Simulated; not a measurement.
Zero-point energy: PBE against PBE0 for 6 period-3 main-group species (kcal/mol; each level at its own relaxed geometries; where no basis is named, def2-TZVPD; DFT functionals carry a dispersion term only where D3 is named).

| species | quantity | PBE | PBE0 | PBE − PBE0 |
|---|---|---|---|---|
| [Cl3OSi]−, singlet | harmonic zero-point energy | 5.03 | 5.32 | -0.28 |
| H3Si3 (charge -1), [Si-]1=[SiH][SiH2]1 (Cs), singlet | harmonic zero-point energy | 14.90 | 15.58 | -0.68 |
| [SiF5]−, singlet | harmonic zero-point energy | 8.46 | 8.94 | -0.48 |
| [AlH2Cl2]−, singlet | harmonic zero-point energy | 9.81 | 10.11 | -0.31 |
| [tetrachloroaluminate]−, singlet | harmonic zero-point energy | 3.51 | 3.64 | -0.13 |
| [AlF4]−, singlet | harmonic zero-point energy | 5.82 | 6.09 | -0.26 |

Over these rows PBE lies above PBE0 in 0 and below it in 6. Mean signed difference -0.36 kcal/mol (median -0.30), mean absolute 0.36 kcal/mol. Range: -0.68 (H3Si3 (charge -1), [Si-]1=[SiH][SiH2]1 (Cs), singlet) to -0.13 ([tetrachloroaluminate]−, singlet); the mean absolute value is 4.3 % of the mean PBE0 value.

PBE0 is itself an approximate functional, so these are differences between two approximations. How the rows were picked: each rests on the lowest structure that PBE0 found for a species, here main-group singlets alone, and only if it has the bonds drawn (isomer and cluster sets apart). 13 such values of this class stand on points that pass the checks (modes over 15 cm⁻¹, clear bonding, no singlet with degenerate open orbitals and, where defined, T1 under 0.022 for singlets or 0.03 for open shells and <S²> within 0.1 of the pure value); species with a large T1 in CCSD(T) are not taken. For 13 of them PBE reaches like points (same bonds, angles within 12°, torsions within 30°, angle sums at three-coordinate atoms within 8°) that pass too. These 6, one a species, are a random draw from those not tabulated elsewhere. Differences are taken before rounding.
